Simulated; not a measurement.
```yaml
crystal:
  periodic: [false, false, false]
  atoms:
    - {symbol: C, position_ang: [-2.037244, -1.160526, 1.937228]}
    - {symbol: S, position_ang: [-1.174322, -1.850169, 0.515096]}
    - {symbol: C, position_ang: [0.169638, -2.718461, 1.340682]}
    - {symbol: Cu, position_ang: [-0.259415, -0.159749, -0.481992]}
    - {symbol: N, position_ang: [0.517518, 1.319726, -1.260823]}
    - {symbol: Si, position_ang: [0.422768, 1.508073, -2.950615]}
    - {symbol: Si, position_ang: [1.421951, 2.288407, -0.194086]}
    - {symbol: H, position_ang: [-2.427161, -1.974460, 2.549363]}
    - {symbol: H, position_ang: [-2.866554, -0.568520, 1.552177]}
    - {symbol: H, position_ang: [-1.377104, -0.522404, 2.523122]}
    - {symbol: H, position_ang: [0.800602, -3.145997, 0.562499]}
    - {symbol: H, position_ang: [-0.244026, -3.520852, 1.952510]}
    - {symbol: H, position_ang: [0.758938, -2.036132, 1.951700]}
    - {symbol: H, position_ang: [1.515033, 0.815228, -3.705316]}
    - {symbol: H, position_ang: [-0.856521, 0.950233, -3.484927]}
    - {symbol: H, position_ang: [0.490326, 2.948922, -3.346287]}
    - {symbol: H, position_ang: [1.313559, 3.744598, -0.515124]}
    - {symbol: H, position_ang: [2.886853, 1.976386, -0.159583]}
    - {symbol: H, position_ang: [0.945170, 2.105695, 1.214385]}
basis:
  gaussian: {orbitals: cc-pVDZ}
magnetization: {spin_polarized: true, initial_magnetization: 2}
hamiltonian: {xc: {name: B97M-V}}
output: {forces: true}
```

```sh
$ dft run in.yaml --threads 2 --pin off --events-out ev --progress --plain --max-ram 32768MiB --backend cpu
```

Output, abridged:

```
Functional definition: B97M-V
2519 factors; their error is unknown
mean field evaluation 1: about -74953.8155 eV, gradient 6.5e1 eV
mean field evaluation 2: about -74713.8176 eV, gradient 2.1e2 eV
mean field evaluation 4: about -74950.9985 eV, gradient 1.0e2 eV
mean field evaluation 8: about -74973.6334 eV, gradient 5.7e0 eV
mean field evaluation 16: about -74973.9155 eV, gradient 6.8e-1 eV
mean field evaluation 32: about -74973.8669 eV, gradient 3.3e-5 eV
mean field -74973.86694160 eV, -2755.2387909916 hartree, gradient 3.6e-6 eV, S^2 2.005505; 8 other end points of the search recorded, 0 dependent functions left out
reference -74973.86705102 eV, -2755.2387950126 hartree; 53, 51 occupied and 146, 148 virtual orbitals, 2519 factors
Total energy: -74973.86705102 eV, -2755.2387950126 hartree
Atom 0 at    -2.037244    -1.160526     1.937228 Å, force    -0.110659    -0.029555     0.096482 eV/Å
Atom 1 at    -1.174322    -1.850169     0.515096 Å, force    -0.993649    -1.718193     0.641894 eV/Å
Atom 2 at     0.169638    -2.718461     1.340682 Å, force     0.033564    -0.168782     0.071726 eV/Å
Atom 3 at    -0.259415    -0.159749    -0.481992 Å, force     0.280838     0.753479    -0.326705 eV/Å
Atom 4 at     0.517518     1.319726    -1.260823 Å, force    -0.240812    -0.966116     0.256057 eV/Å
Atom 5 at     0.422768     1.508073    -2.950615 Å, force    -0.289781     0.629757    -2.377867 eV/Å
Atom 6 at     1.421951     2.288407    -0.194086 Å, force     1.114517     1.685182     1.598523 eV/Å
Atom 7 at    -2.427161    -1.974460     2.549363 Å, force    -0.023585    -0.102080     0.022436 eV/Å
Atom 8 at    -2.866554    -0.568520     1.552177 Å, force    -0.134681     0.117935    -0.090685 eV/Å
Atom 9 at    -1.377104    -0.522404     2.523122 Å, force     0.195128     0.165339     0.094771 eV/Å
Atom 10 at     0.800602    -3.145997     0.562499 Å, force     0.113448    -0.054352    -0.158802 eV/Å
Atom 11 at    -0.244026    -3.520852     1.952510 Å, force    -0.068801    -0.063514     0.038839 eV/Å
Atom 12 at     0.758938    -2.036132     1.951700 Å, force     0.119278     0.209251     0.110991 eV/Å
Atom 13 at     1.515033     0.815228    -3.705316 Å, force     0.181392    -0.140085     0.178017 eV/Å
Atom 14 at    -0.856521     0.950233    -3.484927 Å, force    -0.104426    -0.124192     0.151470 eV/Å
Atom 15 at     0.490326     2.948922    -3.346287 Å, force     0.029063     0.096378     0.020261 eV/Å
Atom 16 at     1.313559     3.744598    -0.515124 Å, force    -0.046923     0.070105    -0.132682 eV/Å
Atom 17 at     2.886853     1.976386    -0.159583 Å, force     0.068528    -0.203699    -0.201210 eV/Å
Atom 18 at     0.945170     2.105695     1.214385 Å, force    -0.122440    -0.156856     0.006485 eV/Å
Dipole moment:    -0.219941    -0.617864     0.667427 e Å
```

It took 3.3 min on 2 threads of a server CPU on a shared host, with 1.1 GiB of host memory at the peak.
